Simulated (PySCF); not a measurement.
**C₆ coefficients of unlike pairs at B3LYP**

Calculated with PySCF 2.14 from the dipole response of each species, C₆(A,B) = (3/π) ∫ α_A(iu) α_B(iu) du, in atomic units, from isotropic polarisabilities. For ions this is the dispersion term alone; charge-induced terms of lower order in 1/R come first.

| species | configuration | basis | relativity | α (bohr³) | C₆ (like pair) |
| --- | --- | --- | --- | --- | --- |
| In | [Kr] 4d10 5s2 5p1 (2P) | aug-cc-pVTZ-PP with ECP28MDF (6s5p4d2f) | core potential | 76.16 | 766.3 |
| Ra | [Rn] 7s2 (1S) | aug-cc-pwCVTZ-X2C (12s11p9d5f) | spin-free X2C | 233.9 | 4559 |
| Zr | [Kr] 4d2 5s2 (3F) | aug-cc-pVTZ-DK (9s8p6d3f2g) | spin-free X2C | 117.6 | 1621 |
| Ti⁺ | [Ar] 3d2 4s1 (4F) | dyall-av2z (16s12p7d2f) | none | 46.81 | 291.4 |

(1) Estimate C₆ for Ti⁺ with Ra.

No spin-orbit coupling is included.

The other pairs:

| pair | C₆ |
| --- | --- |
| Ra, In | 1821 |
| Ti⁺, In | 471.9 |
| Ti⁺, Zr | 685.4 |
| Zr, Ra | 2687 |
| Zr, In | 1111 |

## Answers

(1) The integral gives 1127. The combination rule 2 C_A C_B / (C_A α_B/α_A + C_B α_A/α_B) gives 1122 and the geometric mean 1153.
